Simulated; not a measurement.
Kinetic energies: the exact non-interacting value of the Kohn-Sham orbitals and orbital-free approximations, in hartree. Species: Mc [Rn] 5f14 6d10 7s2 7p3; Mg10+ [He]; Rh4+ [Kr] 4d5; Li [He] 2s1. All-electron calculation, non-relativistic Kohn-Sham, LDA (Slater exchange, Perdew-Wang correlation), spin-polarised, spherical densities, point nucleus. Program: a radial shooting solver on a logarithmic mesh with Libxc functionals. Every spin shell is full or empty, so the densities are truly spherical. Functionals are evaluated on that one density, not self-consistently.

| functional | Mc | Mg10+ | Rh4+ | Li |
|---|---|---|---|---|
| exact | 43567.1 | 135.638 | 4676.62 | 7.24942 |
| Thomas-Fermi | 41779 | 124.02 | 4421.3 | 6.5030 |
| von Weizsacker | 13638 | 135.64 | 2013.6 | 7.0449 |
| TF + vW | 55418 | 259.66 | 6434.9 | 13.548 |
| TF + vW/9 | 43295 | 139.09 | 4645.1 | 7.2858 |
| APBEK | 43586 | 138.23 | 4683.0 | 7.2670 |
| revAPBEK | 43635 | 139.44 | 4691.8 | 7.3293 |
| Thakkar | 43185 | 138.71 | 4652.0 | 7.2896 |
| Pearson | 43244 | 132.24 | 4632.3 | 6.9512 |
| LKT | 49614 | 220.16 | 5612.5 | 11.416 |
| PG1 | 48263 | 210.18 | 5413.4 | 10.871 |
| DePristo-Kress | 43476 | 139.30 | 4673.3 | 7.2279 |

Cost: 4 timed runs behind this took 0.04 to 0.24 s of wall time each, on one thread (processor not recorded).
